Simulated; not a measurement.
System: C3H8BO, charge -1, multiplicity 1. It need not be the lowest isomer of its formula. Whether it binds its extra electron was not tested at this geometry. 
Coordinates optimised at B3LYP-D3(BJ)/def2-TZVP:
```xyz
13

B     -0.4963    -0.0327     0.1049
C     -0.8370     1.3667     0.3354
C     -1.5334    -1.2607     0.1948
O      0.8204    -0.5170    -0.2371
C      1.8465     0.4155    -0.3575
H     -0.1431     2.2044     0.2771
H     -1.8519     1.6695     0.5911
H     -2.5425    -0.9243     0.4530
H     -1.2260    -1.9988     0.9489
H     -1.5988    -1.8087    -0.7557
H      1.6362     1.1634    -1.1380
H      2.0116     0.9720     0.5784
H      2.7764    -0.1071    -0.6191
```
Charge -1, spin multiplicity 1.

Basis-set convergence of Hartree-Fock and CCSD(T) correlation energies (hartree) with the program. Correlated levels leave the core frozen unless marked. Spin-orbit coupling is left out. Non-relativistic. This anion needs diffuse functions, which these sets lack.

```
basis    functions       E(HF)  E(corr, CCSD(T))  rough core time
-------  ---------  ----------  ----------------  ---------------
cc-pVDZ        110  -217.82050          -0.79383       under 20 s
cc-pVTZ        262  (withheld)        (withheld)          2.8 min
```

**Question.** Complete the blanks.

**Answer.** 
- cc-pVTZ, E(HF): -217.89440
- cc-pVTZ, E(corr, CCSD(T)): -0.96837
